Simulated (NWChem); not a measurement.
```tsv
	SMILES	formula	geometry optimised at
A	C[N](C)[InH2]	C2H8InN	PBE0/def2-SVP
B	C[O][Bi]([Cl])[Cl]	CH3BiCl2O	PBE-D3(BJ)/def2-SVP
C	[OH][SnH2][F]	SnH3OF	PBE0/def2-SVP
D	O[SiH2]S	SiH4SO	PBE0/def2-SVP
```

Problem. Rank by dipole moment, lowest first, as NWChem gives it at BHandHLYP/def2-SVP; def2 core potentials past Kr. Flexible species stand in one conformer each, which need not be the lowest.

Solution. A (0.09 D), D (0.78 D), C (2.53 D), B (3.16 D)
